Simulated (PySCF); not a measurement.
B3LYP has the VWN-RPA correlation part, as in Gaussian. 

All values below come from B3LYP-D3(BJ)/def2-TZVP // PBE0-D4/def2-TZVP (PySCF).

```python
import json, numpy as np
from pyscf import gto, dft
from fastk import lowrank_exchange
atoms = """
C      1.689830    -0.288437     0.217918
C      0.345577     0.351044     0.373676
O      0.167131     1.311151     1.096797
Si    -1.236834    -0.269389    -0.545162
O     -2.403821     0.756361    -0.032243
H      1.628373    -1.343487     0.503682
H      2.437940     0.221207     0.825947
H      1.984733    -0.268031    -0.836210
H     -1.040024    -0.197887    -2.017027
H     -1.530580    -1.678319    -0.172522
H     -2.042323     1.405792     0.585144
"""
def scf(charge, spin, dm0=None):
    mol = gto.M(atom=atoms, basis='def2-tzvp', ecp={}, charge=charge, spin=spin, verbose=4, max_memory=5040)
    mf = dft.KS(mol, xc='b3lyp').density_fit(auxbasis="def2-universal-jkfit")
    mf.disp = 'd3bj'
    mf.grids.level = 3
    mf.conv_tol = 1e-8
    mf.max_cycle = 60
    mf.kernel(dm0)
    if not mf.converged:
        mf = mf.newton().run(mf.mo_coeff, mf.mo_occ).undo_soscf()
    return mf
mf = scf(0, 0)
lowrank_exchange(mf)  # same exchange matrices as the stock routine, built faster for response steps
e, occ = np.ravel(mf.mo_energy), np.ravel(mf.mo_occ)
ev = 27.211386245988
occupied, empty = np.sort(e[occ > 0]) * ev, np.sort(e[occ == 0]) * ev
print("highest occupied levels (eV):", np.round(occupied[-6:], 3))
print("lowest empty levels (eV):", np.round(empty[:6], 3))
res = dict(converged=bool(mf.converged), energy=mf.e_tot, dispersion=float(mf.get_dispersion()) if mf.do_disp() else 0.0, nlc=bool(mf.do_nlc()), nao=mf.mol.nao, cycles=mf.cycles,
           occupied=occupied[-8:].tolist(), empty=empty[:8].tolist(), dipole=mf.dip_moment().tolist(), s2=float(mf.spin_square()[0]),
           mulliken=mf.mulliken_pop(verbose=3)[1].tolist(), meta_lowdin=mf.mulliken_meta(verbose=3)[1].tolist())
mf.grids = dft.gen_grid.Grids(mf.mol).set(level=1).build()  # coarser grid for the response steps
for singlet, n in ((True, 6), (False, 3)):
    td = mf.TDA(); td.singlet = singlet; td.nstates = n; td.conv_tol = 1e-4; td.kernel(); td.analyze(verbose=3)
    res["singlets" if singlet else "triplets"] = dict(e=(td.e * ev).tolist(), converged=np.ravel(td.converged).tolist(), f=td.oscillator_strength().tolist() if singlet else None)
dm = mf.make_rdm1()
res["vertical"] = []
for charge, spin in [(1, 1)]:
    ion = scf(charge, spin, np.array([dm / 2, dm / 2]) if dm.ndim == 2 else dm.sum(0))
    res["vertical"].append(dict(charge=charge, spin=spin, energy=ion.e_tot, converged=bool(ion.converged), s2=float(ion.spin_square()[0]), homo=float(np.ravel(ion.mo_energy)[np.ravel(ion.mo_occ) > 0].max() * ev)))
json.dump(res, open("result.json", "w"))
```

Output (fastk is a local helper that only speeds up exchange builds; the second block of atomic charges is the meta-Löwdin one):

```
nuclear repulsion = 227.866451762699
number of shells = 81
number of NR pGTOs = 295
number of NR cGTOs = 197
basis = def2-tzvp
ecp = {}

******** <class 'pyscf.df.df_jk.DFRKS'> ********
method = DFRKS
initial guess = minao
damping factor = 0
level_shift factor = 0
DIIS = <class 'pyscf.scf.diis.CDIIS'>
diis_start_cycle = 1
diis_space = 8
diis_damp = 0
SCF conv_tol = 1e-08
SCF conv_tol_grad = None
SCF max_cycles = 60
direct_scf = False
XC library pyscf.dft.libxc version 7.1.2
    S. Lehtola, C. Steigemann, M. J. T. Oliveira, and M. A. L. Marques,  SoftwareX 7, 1–5 (2018)
XC functionals = b3lyp
    P. J. Stephens, F. J. Devlin, C. F. Chabalowski, and M. J. Frisch,  J. Phys. Chem. 98, 11623 (1994)
radial grids:
    Treutler-Ahlrichs [JCP 102, 346 (1995); DOI:10.1063/1.469408] (M4) radial grids

becke partition: Becke, JCP 88, 2547 (1988); DOI:10.1063/1.454033
grids dens level: 3
symmetrized grids: False
small_rho_cutoff = 0
Initial guess from minao.
tot grids = 134432
******** <class 'pyscf.df.df.DF'> ********
auxbasis = def2-universal-jkfit
Calc dispersion correction with DFTD3.
Parameters: xc=b3lyp, version=d3bj, atm=False
init E= -520.27909920512
  HOMO = -0.299014138371142  LUMO = -0.123458448254929  gap/eV = 4.77711
cycle= 1 E= -519.720415138487  delta_E= 0.559  |g|= 1.11  |ddm|= 2.51
  HOMO = -0.117404535225631  LUMO = 0.00208453097812109  gap/eV = 3.25146
cycle= 2 E= -518.807637503496  delta_E= 0.913  |g|=  2.4  |ddm|= 3.82
  HOMO = -0.256557464994141  LUMO = -0.0587745931687351  gap/eV = 5.38195
cycle= 3 E= -519.923476635195  delta_E= -1.12  |g|= 0.307  |ddm|= 3.33
  HOMO = -0.25125271357372  LUMO = -0.0598904905260866  gap/eV = 5.20723
cycle= 4 E= -519.938308925439  delta_E= -0.0148  |g|= 0.169  |ddm|= 0.276
  HOMO = -0.259616955775542  LUMO = -0.0622931859123241  gap/eV = 5.36945
cycle= 5 E= -519.9430517317  delta_E= -0.00474  |g|= 0.037  |ddm|= 0.12
  HOMO = -0.256167022741288  LUMO = -0.0587369129135453  gap/eV = 5.37235
cycle= 6 E= -519.943334608774  delta_E= -0.000283  |g|= 0.0092  |ddm|= 0.0313
  HOMO = -0.256974269723059  LUMO = -0.0591047446569775  gap/eV = 5.38430
cycle= 7 E= -519.943353999847  delta_E= -1.94e-05  |g|= 0.00184  |ddm|= 0.0102
  HOMO = -0.257083420535352  LUMO = -0.0591374009300907  gap/eV = 5.38639
cycle= 8 E= -519.943354684229  delta_E= -6.84e-07  |g|= 0.000426  |ddm|= 0.0021
  HOMO = -0.257104724256457  LUMO = -0.0591475588974149  gap/eV = 5.38669
cycle= 9 E= -519.943354719669  delta_E= -3.54e-08  |g|= 8.06e-05  |ddm|= 0.000553
  HOMO = -0.257104651778036  LUMO = -0.0591420636630744  gap/eV = 5.38684
cycle= 10 E= -519.943354720781  delta_E= -1.11e-09  |g|= 2.55e-05  |ddm|= 8.15e-05
  HOMO = -0.257110900824557  LUMO = -0.0591492601368415  gap/eV = 5.38681
Extra cycle  E= -519.943354720693  delta_E= 8.72e-11  |g|= 3.29e-05  |ddm|= 7.18e-05
converged SCF energy = -519.943354720693
highest occupied levels (eV): [-10.888 -10.775 -10.236  -9.925  -8.62   -6.996]
lowest empty levels (eV): [-1.61  -0.052  0.703  1.251  1.789  2.247]
Calc dispersion correction with DFTD3.
Parameters: xc=b3lyp, version=d3bj, atm=False
Dipole moment(X, Y, Z, Debye):  1.97072, -1.50349, -0.68257
 ** Mulliken atomic charges  **
charge of    0C =     -0.31002
charge of    1C =      0.12067
charge of    2O =     -0.31067
charge of    3Si =      0.44873
charge of    4O =     -0.52371
charge of    5H =      0.12639
charge of    6H =      0.12397
charge of    7H =      0.12639
charge of    8H =     -0.06503
charge of    9H =     -0.06502
charge of   10H =      0.32830
 ** Mulliken atomic charges  **
charge of    0C =     -0.37290
charge of    1C =      0.17723
charge of    2O =     -0.40884
charge of    3Si =      0.84494
charge of    4O =     -0.75551
charge of    5H =      0.13486
charge of    6H =      0.13051
charge of    7H =      0.13486
charge of    8H =     -0.12062
charge of    9H =     -0.12062
charge of   10H =      0.35608
tot grids = 41968

******** <class 'pyscf.tdscf.rks.TDA'> for <class 'pyscf.df.df_jk.DFRKS'> ********
nstates = 6 singlet
deg_eia_thresh = 1.000e-03
wfnsym = None
conv_tol = 0.0001
eigh lindep = 1e-12
eigh level_shift = 0
eigh max_cycle = 100

Excitation energies (eV)
[3.69618665 5.98438174 6.13778006 6.75612251 7.02859024 7.32252608]

** Singlet excitation energies and oscillator strengths **
Excited State   1:      3.69619 eV    335.44 nm  f=0.0020
Excited State   2:      5.98438 eV    207.18 nm  f=0.0050
Excited State   3:      6.13778 eV    202.00 nm  f=0.0257
Excited State   4:      6.75612 eV    183.51 nm  f=0.0051
Excited State   5:      7.02859 eV    176.40 nm  f=0.0010
Excited State   6:      7.32253 eV    169.32 nm  f=0.0036

******** <class 'pyscf.tdscf.rks.TDA'> for <class 'pyscf.df.df_jk.DFRKS'> ********
nstates = 3 triplet
deg_eia_thresh = 1.000e-03
wfnsym = None
conv_tol = 0.0001
eigh lindep = 1e-12
eigh level_shift = 0
eigh max_cycle = 100

Excitation energies (eV)
[2.98984604 5.64083902 5.76630897]

** Triplet excitation energies and oscillator strengths **
Excited State   1:      2.98985 eV    414.68 nm  f=0.0000
Excited State   2:      5.64084 eV    219.80 nm  f=0.0000
Excited State   3:      5.76631 eV    215.01 nm  f=0.0000

nuclear repulsion = 227.866451762699
number of shells = 81
number of NR pGTOs = 295
number of NR cGTOs = 197
basis = def2-tzvp
ecp = {}

******** <class 'pyscf.df.df_jk.DFUKS'> ********
method = DFUKS
initial guess = minao
damping factor = 0
level_shift factor = 0
DIIS = <class 'pyscf.scf.diis.CDIIS'>
diis_start_cycle = 1
diis_space = 8
diis_damp = 0
SCF conv_tol = 1e-08
SCF conv_tol_grad = None
SCF max_cycles = 60
direct_scf = False
number electrons alpha = 24  beta = 23
XC library pyscf.dft.libxc version 7.1.2
    S. Lehtola, C. Steigemann, M. J. T. Oliveira, and M. A. L. Marques,  SoftwareX 7, 1–5 (2018)
XC functionals = b3lyp
    P. J. Stephens, F. J. Devlin, C. F. Chabalowski, and M. J. Frisch,  J. Phys. Chem. 98, 11623 (1994)
radial grids:
    Treutler-Ahlrichs [JCP 102, 346 (1995); DOI:10.1063/1.469408] (M4) radial grids

becke partition: Becke, JCP 88, 2547 (1988); DOI:10.1063/1.454033
grids dens level: 3
symmetrized grids: False
small_rho_cutoff = 0
tot grids = 134432
******** <class 'pyscf.df.df.DF'> ********
auxbasis = def2-universal-jkfit
Calc dispersion correction with DFTD3.
Parameters: xc=b3lyp, version=d3bj, atm=False
init E= -519.943354720694
  alpha nocc = 24  HOMO = -0.25710120476748  LUMO = -0.0591391383973843
  beta  nocc = 23  HOMO = -0.316764270511598  LUMO = -0.257101204767494

WARN: HOMO -0.25710120476748 >= LUMO -0.257101204767494

cycle= 1 E= -519.529521718596  delta_E= 0.414  |g|= 0.349  |ddm|= 0.691
  alpha nocc = 24  HOMO = -0.516026154350754  LUMO = -0.422842427559182
  beta  nocc = 23  HOMO = -0.551494712693689  LUMO = -0.514261131077733
  HOMO = -0.516026154351  LUMO = -0.514261131078  gap/eV = 0.04803
cycle= 2 E= -519.092862791598  delta_E= 0.437  |g|= 0.993  |ddm|= 1.01
  alpha nocc = 24  HOMO = -0.558434849652049  LUMO = -0.326496142031992
  beta  nocc = 23  HOMO = -0.541097888376143  LUMO = -0.469216617038221
  HOMO = -0.541097888376  LUMO = -0.469216617038  gap/eV = 1.95599
cycle= 3 E= -519.577068357588  delta_E= -0.484  |g|= 0.231  |ddm|= 0.798
  alpha nocc = 24  HOMO = -0.529522544069805  LUMO = -0.312840383427023
  beta  nocc = 23  HOMO = -0.505247527104537  LUMO = -0.446856186914054
  HOMO = -0.505247527105  LUMO = -0.446856186914  gap/eV = 1.58891
cycle= 4 E= -519.595604880475  delta_E= -0.0185  |g|= 0.0659  |ddm|= 0.123
  alpha nocc = 24  HOMO = -0.510508541495153  LUMO = -0.312889135368856
  beta  nocc = 23  HOMO = -0.500651666175408  LUMO = -0.434814992076582
  HOMO = -0.500651666175  LUMO = -0.434814992077  gap/eV = 1.79151
cycle= 5 E= -519.597464401332  delta_E= -0.00186  |g|= 0.0374  |ddm|= 0.0656
  alpha nocc = 24  HOMO = -0.508659822215248  LUMO = -0.318396447771342
  beta  nocc = 23  HOMO = -0.503521188869072  LUMO = -0.435054124943932
  HOMO = -0.503521188869  LUMO = -0.435054124944  gap/eV = 1.86308
cycle= 6 E= -519.597952642981  delta_E= -0.000488  |g|= 0.0213  |ddm|= 0.0306
  alpha nocc = 24  HOMO = -0.509969062833629  LUMO = -0.316672843774569
  beta  nocc = 23  HOMO = -0.506527078107119  LUMO = -0.433818785781753
  HOMO = -0.506527078107  LUMO = -0.433818785782  gap/eV = 1.97849
cycle= 7 E= -519.598123841277  delta_E= -0.000171  |g|= 0.00518  |ddm|= 0.0114
  alpha nocc = 24  HOMO = -0.509612124031296  LUMO = -0.317517693374235
  beta  nocc = 23  HOMO = -0.50724160118704  LUMO = -0.433880977472178
  HOMO = -0.507241601187  LUMO = -0.433880977472  gap/eV = 1.99624
cycle= 8 E= -519.598140699881  delta_E= -1.69e-05  |g|= 0.00156  |ddm|= 0.00454
  alpha nocc = 24  HOMO = -0.509179720223477  LUMO = -0.317640096695165
  beta  nocc = 23  HOMO = -0.507226177732377  LUMO = -0.43385662558736
  HOMO = -0.507226177732  LUMO = -0.433856625587  gap/eV = 1.99649
cycle= 9 E= -519.598142804333  delta_E= -2.1e-06  |g|= 0.000448  |ddm|= 0.00168
  alpha nocc = 24  HOMO = -0.509041190522182  LUMO = -0.317651770295022
  beta  nocc = 23  HOMO = -0.50721000372409  LUMO = -0.433834227840329
  HOMO = -0.507210003724  LUMO = -0.43383422784  gap/eV = 1.99666
cycle= 10 E= -519.598143127654  delta_E= -3.23e-07  |g|= 0.000161  |ddm|= 0.000759
  alpha nocc = 24  HOMO = -0.509059260366793  LUMO = -0.317667091401333
  beta  nocc = 23  HOMO = -0.507233628577602  LUMO = -0.433841288794042
  HOMO = -0.507233628578  LUMO = -0.433841288794  gap/eV = 1.99711
cycle= 11 E= -519.59814317552  delta_E= -4.79e-08  |g|= 6.92e-05  |ddm|= 0.000305
  alpha nocc = 24  HOMO = -0.509063172012699  LUMO = -0.317666558599001
  beta  nocc = 23  HOMO = -0.507229683550129  LUMO = -0.433837814692453
  HOMO = -0.50722968355  LUMO = -0.433837814692  gap/eV = 1.99709
cycle= 12 E= -519.598143179715  delta_E= -4.19e-09  |g|= 6.24e-05  |ddm|= 9.45e-05
  alpha nocc = 24  HOMO = -0.50905195542598  LUMO = -0.317668724169764
  beta  nocc = 23  HOMO = -0.507215868063881  LUMO = -0.433837414724508
  HOMO = -0.507215868064  LUMO = -0.433837414725  gap/eV = 1.99673
Extra cycle  E= -519.598143178169  delta_E= 1.55e-09  |g|= 9.92e-05  |ddm|= 8.68e-05
converged SCF energy = -519.598143178169  <S^2> = 0.75511616  2S+1 = 2.0051096
```

Cost: roughly 2.0 core-minutes.
